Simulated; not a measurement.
C₂₈H₃₄⁺, a nanocrystal cut from hexagonal diamond. Charge 1, multiplicity 2. Geometry PBE-D4/def2-SVP, that of the neutral singlet; atoms count from 1.

```xyz
62

C    -0.644   -2.607    2.202
C    -1.998   -1.932    1.972
C    -2.053   -2.288   -0.558
C    -2.074   -1.247    0.596
C     0.516   -1.634    1.938
C     0.534   -0.489    2.995
C     0.485   -2.131   -0.608
C    -0.818   -2.090   -1.438
C     0.435   -1.022    0.510
C    -0.910   -0.236    0.391
C     0.353    0.872    2.319
C    -0.932    0.912    1.468
C    -0.901   -0.721   -2.137
C    -0.985    0.403   -1.042
C    -2.272    1.234   -1.188
C    -1.082    2.278    0.776
C    -2.361    2.304   -0.070
C     1.689   -1.934   -1.541
C     1.599   -0.016    0.320
C     1.550    1.123    1.393
C     1.588   -0.549   -2.198
C     0.314   -0.533   -3.057
C     1.545    0.586   -1.106
C     0.213    1.372   -1.191
C     1.453    2.489    0.699
C     0.151    2.506   -0.115
C     2.714    1.568   -1.285
C     2.660    2.699   -0.224
H    -0.576   -2.995    3.242
H    -0.550   -3.497    1.545
H    -2.822   -2.674    2.059
H    -2.186   -1.185    2.772
H    -2.067   -3.322   -0.152
H    -2.963   -2.193   -1.187
H    -3.027   -0.678    0.561
H     1.472   -2.201    1.994
H    -0.264   -0.646    3.750
H     1.492   -0.490    3.556
H     0.567   -3.129   -0.128
H    -0.777   -2.889   -2.211
H     0.305    1.675    3.086
H    -1.808    0.769    2.137
H    -1.831   -0.695   -2.746
H    -3.160    0.569   -1.180
H    -2.260    1.707   -2.193
H    -1.127    3.074    1.552
H    -3.236    2.117    0.588
H    -2.505    3.317   -0.500
H     1.688   -2.722   -2.325
H     2.642   -2.051   -0.989
H     2.555   -0.566    0.438
H     2.480    1.097    2.001
H     2.474   -0.382   -2.847
H     0.351   -1.359   -3.799
H     0.232    0.404   -3.644
H     0.148    1.843   -2.192
H     1.420    3.291    1.469
H     0.053    3.492   -0.619
H     3.668    1.002   -1.220
H     2.672    1.985   -2.315
H     3.589    2.715    0.384
H     2.587    3.695   -0.709
```

Single mean-field runs in def2-SVP are fitted with def2-universal-jkfit.

Question: Estimate the Mulliken populations of the heavy atoms from the PBE0/def2-SVP orbitals of the program.

Answer: 
```json
{"atom": "C1", "charge (e)": "0.01", "spin (α − β)": "0.00"}
{"atom": "C2", "charge (e)": "0.01", "spin (α − β)": "0.02"}
{"atom": "C3", "charge (e)": "0.14", "spin (α − β)": "0.00"}
{"atom": "C4", "charge (e)": "-0.11", "spin (α − β)": "0.01"}
{"atom": "C5", "charge (e)": "-0.09", "spin (α − β)": "0.06"}
{"atom": "C6", "charge (e)": "0.14", "spin (α − β)": "0.02"}
{"atom": "C7", "charge (e)": "-0.10", "spin (α − β)": "0.01"}
{"atom": "C8", "charge (e)": "-0.10", "spin (α − β)": "0.04"}
{"atom": "C9", "charge (e)": "-0.22", "spin (α − β)": "0.06"}
{"atom": "C10", "charge (e)": "-0.21", "spin (α − β)": "0.08"}
{"atom": "C11", "charge (e)": "-0.04", "spin (α − β)": "0.03"}
{"atom": "C12", "charge (e)": "-0.01", "spin (α − β)": "0.03"}
{"atom": "C13", "charge (e)": "-0.09", "spin (α − β)": "0.01"}
{"atom": "C14", "charge (e)": "-0.27", "spin (α − β)": "0.06"}
{"atom": "C15", "charge (e)": "0.08", "spin (α − β)": "0.03"}
{"atom": "C16", "charge (e)": "-0.05", "spin (α − β)": "0.03"}
{"atom": "C17", "charge (e)": "0.08", "spin (α − β)": "0.01"}
{"atom": "C18", "charge (e)": "0.17", "spin (α − β)": "0.02"}
{"atom": "C19", "charge (e)": "0.07", "spin (α − β)": "0.04"}
{"atom": "C20", "charge (e)": "-0.08", "spin (α − β)": "0.02"}
{"atom": "C21", "charge (e)": "-0.14", "spin (α − β)": "0.01"}
{"atom": "C22", "charge (e)": "0.17", "spin (α − β)": "0.01"}
{"atom": "C23", "charge (e)": "-0.32", "spin (α − β)": "0.06"}
{"atom": "C24", "charge (e)": "0.04", "spin (α − β)": "0.02"}
{"atom": "C25", "charge (e)": "-0.04", "spin (α − β)": "0.04"}
{"atom": "C26", "charge (e)": "-0.05", "spin (α − β)": "0.01"}
{"atom": "C27", "charge (e)": "0.09", "spin (α − β)": "0.00"}
{"atom": "C28", "charge (e)": "0.07", "spin (α − β)": "0.00"}
```
Mulliken values depend strongly on the basis.

Question: Where does the spin sit?

Answer: Summed by element: C 0.73, H 0.27, of 1 unpaired in all. Largest on single atoms: C10 0.08, C14 0.06, C23 0.06.

Question: And the Mayer bond orders between heavy atoms (over 0.3)?

Answer: C1–C2 1.06 (1.53 Å); C1–C5 1.05 (1.54 Å); C2–C4 1.04 (1.54 Å); C3–C4 1.02 (1.55 Å); C3–C8 1.07 (1.53 Å); C4–C10 0.99 (1.56 Å); C5–C6 1.03 (1.56 Å); C5–C9 0.93 (1.56 Å); C6–C11 1.05 (1.53 Å); C7–C8 1.00 (1.55 Å); C7–C9 0.91 (1.58 Å); C7–C18 1.10 (1.54 Å); C8–C13 0.99 (1.54 Å); C9–C10 0.91 (1.56 Å); C9–C19 1.04 (1.55 Å); C10–C12 0.92 (1.57 Å); C10–C14 0.90 (1.57 Å); C11–C12 1.00 (1.54 Å); C11–C20 1.02 (1.53 Å); C12–C16 0.99 (1.54 Å); C13–C14 0.91 (1.57 Å); C13–C22 1.09 (1.54 Å); C14–C15 1.01 (1.54 Å); C14–C24 1.04 (1.55 Å); C15–C17 1.09 (1.55 Å); C16–C17 1.06 (1.53 Å); C16–C26 1.02 (1.54 Å); C18–C21 1.07 (1.54 Å); C19–C20 0.95 (1.57 Å); C19–C23 0.96 (1.55 Å); C20–C25 0.98 (1.54 Å); C21–C22 1.08 (1.54 Å); C21–C23 0.91 (1.58 Å); C23–C24 0.99 (1.55 Å); C23–C27 1.05 (1.54 Å); C24–C26 0.95 (1.56 Å); C25–C26 1.00 (1.54 Å); C25–C28 1.07 (1.53 Å); C27–C28 1.08 (1.55 Å).
